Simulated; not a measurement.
Relaxation path of Al2F2 (start arrangement: one intended bridge). Calculation: PBE0-D3(BJ)/def2-TZVP, restricted as run.

```xyz
4

Al    -0.1510     0.0000    -1.8996
Al    -0.1510     0.0000     0.5204
F     -1.0410     0.0000     2.0689
F      1.3429     0.0000    -0.6896
```
Charge 0, spin multiplicity 1.

Energy above the end point at the optimiser's evaluations (trial steps that it rejected included):

(evaluation, kcal/mol): (1, 29.91); (2, 19.24); (3, 9.67); (4, 5.60); (5, 1.93); (6, 1.45); (7, 1.00); (8, 0.66); (9, 0.51); (10, 0.42); (11, 0.19); (12, 0.19); (13, 0.11); (14, 0.08); (15, 0.01); (16, 0.02); (17, 0.00); (18, 0.00); (19, 0.00)

Distances along the way (Å):

```csv
evaluation,Al2–F4,Al1–Al2
1,1.92,2.42
4,1.92,2.73
8,2.04,2.90
11,2.38,3.22
15,2.60,3.33
19,2.63,3.32
```

Outcome: it ends as a complex of AlF + AlF (closest contact Al2···F4 2.6 Å); minimum (Cs). Another start of this set ends 12.5 kcal/mol lower at this level (planar, 4 bonds (2 Al with 2 neighbours, 2 F with 2 neighbours); D2h).
